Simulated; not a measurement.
**Which is lower?**

The two ends of one reaction step of CH$_{6}$AlBrO, closed shell (PBE0-D4/def2-TZVP).

A:

```xyz
10
angstrom
Al -0.1999 0.4176 0.4756
H 0.6513 -1.9070 0.6025
C 0.0678 0.5158 -1.4337
O -1.6064 -0.2727 1.1153
H 1.3031 -1.5574 0.7380
Br 1.2282 1.4417 1.9163
H -0.5373 -0.2292 -1.9557
H 1.1169 0.3613 -1.6972
H -0.2181 1.5018 -1.8114
H -1.8055 -0.2719 2.0503
```

B:

```
10
angstrom
Al -0.4163 -0.5033 0.1379
H 0.2496 -1.9005 0.5269
C -0.0273 0.4430 -1.5173
O -1.7888 0.0181 1.0106
H 2.3502 -0.3600 1.8637
Br 1.5995 0.8461 1.7759
H -0.6136 0.0292 -2.3447
H 1.0265 0.3646 -1.7988
H -0.2816 1.5039 -1.4433
H -2.0980 -0.4411 1.7891
```

Computed with an electronic-structure code (basis: def2-TZVPP); correlated methods freeze the cores. Filled d shells of the heavier atoms are correlated. The def2 sets are not built for correlating such inner shells, so the correlated values are less sure here. B3LYP uses VWN-RPA correlation.

(1) Which structure is lower at CCSD(T), and by how much? (Judge from chemistry; the value comes from the calculation.)

The T1 diagnostic stays at or below 0.009.

## Answers

(1) Computed: A, by 137.8 kJ/mol (electronic energy, against the other). By their contacts, A is a complex of CH₄AlBrO ([CH3][Al]([OH])[Br]) + H₂ and B is CH₆AlBrO ([CH3][AlH]([OH])[BrH]).

All methods give the same order:

```
      method  E(B) − E(A) (kJ/mol)
       SPW92                 130.4
      PBE-D4                 137.0
     BLYP-D4                 137.0
   r2SCAN-D4                 145.8
      B97M-V                 127.6
     PBE0-D4                 140.0
    B3LYP-D4                 139.2
  r2SCAN0-D4                 146.6
    BHLYP-D4                 142.3
CAM-B3LYP-D4                 136.8
     wB97X-V                 138.2
     wB97M-V                 139.9
      B2PLYP                 141.7
    PBE-QIDH                 144.2
  RPA on PBE                 128.4
          HF                 143.9
         MP2                 146.7
        CCSD                 136.8
     CCSD(T)                 137.8
```

Labels in which every atom is bracketed show which atoms are joined, not bond orders.

For scale, one of the runs: CCSD(T)/def2-TZVPP, 236 basis functions, launched by `dft run in.yaml --threads 8 --pin off --events-out ev --progress --plain --max-ram 19148MiB`. The run took 70 s on 8 CPU threads of an Intel Xeon Platinum 8375C (shared host), with 4.3 GiB of host memory at its peak.
